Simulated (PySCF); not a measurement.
Two structures of CH$_{9}$BN$_{2}$, closed shell, reached by relaxing down either side of one saddle point (PBE0-D4/def2-TZVP). Energies are electronic, without zero-point energy. Program: PySCF 2.14 with density fitting (its default auxiliary sets; JK sets also for MP2 and CCSD(T)). Basis: def2-TZVPP and def2-QZVPP. Cores are frozen in the correlated methods. Extrapolation: Hartree–Fock as exp(−7.88 √X), correlation as X^−2.97. First:

```
13
angstrom
B 0.2569 0.7225 0.5137
N 0.4425 -0.7389 0.3163
C -0.6936 -1.6290 0.3629
H 1.1684 1.2631 1.1109
H -0.8493 1.0728 0.8917
H 1.2400 1.1500 -1.4370
N 0.3535 1.4155 -1.0198
H 1.2334 -1.1284 0.8030
H -1.1525 -1.7211 1.3600
H -1.4802 -1.2717 -0.3094
H -0.4241 -2.6361 0.0265
H 0.2850 2.4283 -0.9913
H -0.3868 1.0551 -1.6134
```

Second:

B1  (-0.004, 0.897, 0.675)
N2  (0.794, -0.481, 0.163)
C3  (-0.098, -1.513, -0.375)
H4  (0.902, 1.558, 1.153)
H5  (-0.776, 0.461, 1.514)
H6  (1.443, -0.178, -0.558)
N7  (-0.643, 1.487, -0.540)
H8  (1.345, -0.844, 0.935)
H9  (-0.762, -1.843, 0.423)
H10  (-0.695, -1.050, -1.160)
H11  (0.453, -2.365, -0.776)
H12  (-0.300, 2.390, -0.825)
H13  (-1.650, 1.511, -0.549)
(Å)

(1) Which bonds change from the first to the second?

(2) Give the saddle point's structure and its height above each. (Judge from chemistry; the value comes from the calculation.)

No T1 diagnostic of these runs exceeds 0.010.

Results:

(1) CH₆BN ([BH2][NH][CH3]) + NH₃ → BNH₄ ([BH2][NH2]) + CH₅N ([CH3][NH2]) (still joined by a long B–N bond); bonds formed: N2–H6; dative contacts that become bonds: B1–N7; bonds broken: H6–N7; bonds weakened to dative contacts: B1–N2.

(2) By the calculation: 17.06 kcal/mol above the first and 21.68 kcal/mol above the second (CCSD(T) at an estimated basis limit (MP2 extrapolated from triple and quadruple zeta, plus CCSD(T) − MP2 in triple zeta)).
```xyz
13
angstrom
B -0.1698 0.8145 0.6773
N 0.5927 -0.4656 0.1125
C -0.1269 -1.7187 -0.0296
H 0.4694 1.3763 1.5357
H -1.3166 0.5640 0.9663
H 0.5189 0.4478 -0.8497
N -0.0612 1.5807 -0.7286
H 1.5033 -0.6139 0.5270
H -0.3879 -2.1570 0.9393
H -1.0604 -1.5376 -0.5667
H 0.4558 -2.4499 -0.5969
H 0.5047 2.4176 -0.7538
H -0.9221 1.7416 -1.2329
```

Labels in which every atom is bracketed show which atoms are joined, not bond orders.

For scale, one of the runs: CCSD(T)/def2-TZVPP, 250 basis functions, launched by `OMP_NUM_THREADS=4 python run.py`. The run took 19 min on 4 CPU threads of an Arm Neoverse V2 (shared host), with 5.4 GiB of host memory at its peak.
